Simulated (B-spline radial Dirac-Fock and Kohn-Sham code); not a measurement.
Auger decay of the N4 hole in Sg²⁺

System: the Sg²⁺ ion, [Rn] 5f14 6d3 7s1 (predicted ground configuration).

Input file task.json (cfg lists n, l and occupation; rrms is the nuclear radius in fm):

```json
{"items": [{
  "Z": 106,
  "q": 2,
  "cfg": [[1, 0, 2], [2, 0, 2], [2, 1, 6], [3, 0, 2], [3, 1, 6], [3, 2, 10], [4, 0, 2], [4, 1, 6], [4, 2, 10], [4, 3, 14], [5, 0, 2], [5, 1, 6], [5, 2, 10], [5, 3, 14], [6, 0, 2], [6, 1, 6], [6, 2, 3], [7, 0, 1]],
  "A": 269,
  "rrms": 5.9666,
  "do": ["binding", "quiet", "decay"],
  "holes": ["K", "L1", "L2", "L3", "M1", "M2", "M3", "M4", "M5", "N1", "N2", "N3", "N4", "N5", "N6", "N7"]
}]}
```

Launch: `python xray_run.py task.json out`

Calculated with an atomic code on a B-spline grid, using a relativistic independent-particle model: LDA orbitals of the hole state, radiative multipoles to third order, Auger rates from the Coulomb interaction with a continuum orbital, Dirac-Fock energies. Kinetic energies are configuration averages from the vacuum level; the two-hole energies are estimated from single-hole states.

| transition | kinetic energy (eV) | width (meV) | share (%) |
| --- | --- | --- | --- |
| N4-N5O7 | 17.28 | 79.5 | 1.3 |
| N4-N6O3 | 137.9 | 910 | 14.9 |
| N4-N6O4 | 283.3 | 929 | 15.2 |
| N4-N6O5 | 304.7 | 955 | 15.6 |
| N4-N7O4 | 308.3 | 965 | 15.8 |
| N4-N6P1 | – | 197 | 3.2 |
| N4-N6P2 | 448.8 | 165 | 2.7 |
| N4-O1O4 | 471.1 | 87.0 | 1.4 |
| N4-N6O6 | 474.6 | 123 | 2.0 |
| N4-N6P3 | 476.9 | 137 | 2.2 |
| N4-N6O7 | 478.1 | 124 | 2.0 |
| N4-O3O4 | 711.7 | 132 | 2.2 |
| N4-O4O4 | 856.1 | 91.9 | 1.5 |
| N4-O4O5 | 876.9 | 176 | 2.9 |
| N4-O4O6 | 1046.9 | 116 | 1.9 |
| N4-O4O7 | 1048.7 | 159 | 2.6 |

A dash stands for an energy that rests on an unreliable hole state.

Coster-Kronig rates are the weakest part of this model and often come out 1.5 to 2.5 times too large. The listed channels hold 88 % of the non-radiative rate. Summed by principal shells, of 6.11 eV in all: NNO 70.6 %, NOO 17.0 %, NNP 10.5 %, NOP 1.6 %, NNQ 0.3 %.
